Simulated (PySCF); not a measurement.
A side-by-side comparison of computed properties.

First species: C4H11NSi2.
Geometry (GFN2-xTB, Å), atoms numbered from 1 in this order:
```
atom  x, y, z in Å
C1    -1.4856   -1.1613    1.0277
C2    -0.9571    0.1662    0.4727
C3    -1.5975    0.4326   -0.7920
N4    -2.1132    0.6356   -1.7925
C5     0.5748    0.1928    0.3217
Si6    1.1746    1.9305   -0.2013
Si7    1.2462   -1.1873   -0.8174
H8    -0.9711   -1.4031    1.9555
H9    -1.3185   -1.9672    0.3165
H10   -2.5537   -1.0946    1.2291
H11   -1.2607    0.9739    1.1552
H12    0.9833    0.0089    1.3225
H13    0.6214    2.9088    0.7437
H14    2.6340    1.9544   -0.1165
H15    0.7263    2.2411   -1.5545
H16    2.6571   -0.9155   -1.0894
H17    1.1586   -2.4853   -0.1374
H18    0.4725   -1.2241   -2.0552
```

Second species: C₂H₁₂SSi₃.
SMILES: `[SiH3]CC[SiH2]S[SiH3]`

Levels: PBE0/def2-SVPD for dipole moment, HOMO energy, LUMO energy, HOMO–LUMO gap, static isotropic polarisability and electronic spatial extent ⟨r²⟩ about the centre of nuclear charge; TDDFT PBE0/def2-SVPD for lowest singlet excitation; TDA PBE0/def2-SVPD for lowest triplet excitation (Tamm–Dancoff); GFN2-xTB for rotational constant A and rotational constant C. Geometries: GFN2-xTB. Each species is one conformer at its optimised geometry, gas phase, non-relativistic unless stated. Electronic properties by PySCF.

Dipoles, sizes and rotational constants follow the conformer. The torsions of the flexible species, by atom-mapped SMILES:
- `[CH3:1][C@H:2]([C:3]#[N:4])[CH:5]([SiH3:6])[SiH3:7]`: C1–C2–C5–Si6 -174°
- `[SiH3:1][CH2:2][CH2:3][SiH2:4][S:5][SiH3:6]`: Si1–C2–C3–Si4 175°, C2–C3–Si4–S5 -54°, C3–Si4–S5–Si6 -55°

Problem. Which of the two has the higher rotational constant A, and by how much?

Solution. The second: 2.068 GHz against 1.790 GHz, a difference of 0.278 GHz.

Problem. Which of the two has the higher dipole moment, and by how much?

Solution. The first: 3.94 D against 1.28 D, a difference of 2.66 D.

Problem. Which has the higher T1 energy?

Solution. The first: 6.38 eV against 5.44 eV, a difference of 0.94 eV.

Problem. Which has the higher static isotropic polarisability?

Solution. The second: 126.9 au against 103.0 au, a difference of 23.9 au.

Problem. Which has the higher S1 energy?

Solution. The first: 7.31 eV against 5.79 eV, a difference of 1.52 eV.

Problem. Which has the higher LUMO energy?

Solution. The first: -0.11 eV against -0.18 eV, a difference of 0.07 eV.

Problem. Which has the higher ⟨r²⟩?

Solution. The second: 1976 bohr² against 1245 bohr², a difference of 731 bohr².

Problem. Which of the two has the higher HOMO–LUMO gap, and by how much?

Solution. The first: 8.48 eV against 7.07 eV, a difference of 1.41 eV.

On the first: The vertical singlet–triplet gap S1 − T1 is 0.93 eV (TDDFT singlet less Tamm–Dancoff triplet; S1: HOMO→LUMO, weight 0.96; T1: HOMO−2→LUMO+1, weight 0.10). S1 lies 1.17 eV below the HOMO–LUMO gap; its leading configuration is HOMO→LUMO, weight 0.96.

On the second: No computed singlet falls in the visible range (750 to 380 nm, 1.65 to 3.26 eV); S1 lies 2.53 eV above its blue end. The dipole equals about 4.3 × 10⁻³⁰ C·m (1 D = 3.33564 × 10⁻³⁰ C·m).

Two timed runs behind this (TDDFT PBE0/def2-SVPD; inputs of 18 atoms) took 88 s of wall time each, on one thread of Arm Neoverse N1 or Intel Xeon at 2.7 GHz. The hosts were shared with other jobs, which can slow a run.
